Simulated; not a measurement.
Results of a calculation; reference values are marked as such.
Problem. Valence configurations of neutral radium (all share [Rn]). Level of theory: Dirac Kohn-Sham, PBE, spin-unpolarised, spherical densities, point nucleus; open shells are shared between the two j in proportion to 2j + 1 (a radial shooting solver on a logarithmic mesh with Libxc functionals). Order these by energy: 7s2; 5f1 6d1; 5f1.5 7p0.5; 5f0.5 7s1.5; 5f1 7s1; 6d1 7s1; 6d2; 7s1.5 7p0.5; 7s1 7p1; 5f2.

Solution. From the lowest, in eV above it: 7s2 0.000; 7s1.5 7p0.5 1.135; 5f0.5 7s1.5 1.976; 6d1 7s1 1.983; 7s1 7p1 2.302; 6d2 3.976; 5f1 7s1 4.440; 5f1 6d1 6.131; 5f1.5 7p0.5 8.396; 5f2 9.602. NIST lists [Rn] 7s2 as the ground configuration; this level of theory agrees among the configurations tried. The energies are those of spherical spin-averaged densities, not of single terms.

Timing: 10 timed runs behind this needed 0.19 to 0.44 s of wall time each (median 0.25 s), on one thread (processor not recorded).
